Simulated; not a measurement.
Program: an electronic-structure code. Geometries: PBE0-D4/def2-TZVP. ΔE: electronic, gas phase. CBS: MP2 limit from def2 TZ/QZ plus the TZ coupled-cluster correction, frozen cores. DFT in def2-TZVPP. B3LYP here is the variant with VWN-RPA as its local correlation; programs differ in this. For Ge outer-core shells are correlated without core-valence functions, which leaves a few kJ/mol of doubt a bond. Scalar relativity is left out up to krypton. Each species was taken in one conformer, which may not be the lowest.

Reaction (redistribution): `CO[SiH](Cl)[GeH3]` + `[Cl][Al]1[CH2][SiH2]1` → `CO[SiH](Cl)Cl` + `[GeH3][Al]1[CH2][SiH2]1`

```tsv
level	ΔE (kcal/mol)
ωB97M-V	3.9
B2PLYP	4.3
PBE	3.5
PBE0	3.5
B3LYP	4.5
CCSD(T)/def2-TZVPP	4.2
SCS-MP2/def2-QZVPP	4.2
HF/CBS(def2)	4.6
```

(1) What does CCSD(T)/CBS give? (Best estimate.)

Largest T1 diagnostic among the species: 0.013.

Results:

(1) The calculation gave: +3.9 kcal/mol. The listed levels differ from it by 0.0, 0.4, -0.4, -0.4, 0.6, 0.3, 0.3, 0.7 kcal/mol.

CCSD(T)/CBS has its own doubt, a few kJ/mol and more with outer-core shells, so smaller differences from it don't rank the levels.

Wall times of runs on species here (8 to 12 atoms): PBE0-D4/def2-TZVPP single point (4 runs), 3.3 to 13 s each; PBE0-D4/def2-TZVP vibrational analysis (2 runs), 2.3 to 2.4 min each. They ran on 2 to 4 threads of Arm Neoverse V1 (where recorded). Some hosts were shared, so the times are rough. The program was a development build.
